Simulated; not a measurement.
Species: CH$_{4}$B$_{2}$O, SMILES `B/C=B\O` (charge 0, multiplicity 1).

Problem. Give a relaxed geometry from the program with B3LYP-D3(BJ)/def2-TZVP.

Solution. Several could match; the one computed here: the end point of this relaxation (other conformers can exist; outside a Z-matrix the atoms follow the SMILES, hydrogens last).
Bond lengths (Å): B1–C2 1.502, B1–H5 1.203, B1–H6 1.195, C2–B3 1.394, C2–H7 1.078, B3–O4 1.310, O4–H8 0.964. Bond angles (°): C2–B1–H5 119.7, C2–B1–H6 122.4, H5–B1–H6 117.9, B1–C2–B3 103.6, B1–C2–H7 125.9, B3–C2–H7 130.5, C2–B3–O4 174.6, B3–O4–H8 118.3.
